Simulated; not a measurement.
The radium ion Ra47+, configuration [Kr] 4d5 (the NIST ground configuration). All-electron calculation, scalar-relativistic Kohn-Sham, PBE, spin-polarised, spherical densities, finite nucleus; open shells are filled with parallel spins first (spin-orbit coupling, left out, can overturn this in heavy ions); Fermi nuclear charge, rms radius 5.7211 fm. Program: a radial shooting solver on a logarithmic mesh with Libxc functionals.

Unscreened Slater integrals over Kohn-Sham orbitals (cm^-1). They are taken over the spin-up orbitals.

\begin{tabular}{lr}
integral & value \\ \hline
F0(4d,4d) & 596460 \\
F2(4d,4d) & 303590 \\
F4(4d,4d) & 207100 \\
F0(4d,4p) & 593950 \\
F2(4d,4p) & 303590 \\
G1(4d,4p) & 376180 \\
G3(4d,4p) & 241630 \\
F0(4d,4s) & 606580 \\
G2(4d,4s) & 302170 \\
F0(4d,3d) & 762900 \\
F2(4d,3d) & 228470 \\
F4(4d,3d) & 115410 \\
G0(4d,3d) & 71915 \\
G2(4d,3d) & 92668 \\
G4(4d,3d) & 73353 \\
F0(4p,4p) & 593290 \\
F2(4p,4p) & 308300 \\
F0(4p,4s) & 605470 \\
G1(4p,4s) & 406640 \\
F0(4p,3d) & 751620 \\
F2(4p,3d) & 217140 \\
G1(4p,3d) & 69928 \\
G3(4p,3d) & 71009 \\
F0(4s,4s) & 619030 \\
F0(4s,3d) & 774680 \\
G2(4s,3d) & 74680 \\
F0(3d,3d) & 1379300 \\
F2(3d,3d) & 706260 \\
F4(3d,3d) & 455220 \\
\end{tabular}

Derived for the open shells (J is the average intra-shell exchange parameter used in DFT+U). 4d: Racah B = F2/49 - 5 F4/441 = 3848 cm^-1, C = 35 F4/441 = 16440 cm^-1, C/B = 4.27, F4/F2 = 0.682, J = (F2 + F4)/14 = 36480 cm^-1.

The calculation behind this took 0.17 s on one thread (processor not recorded).
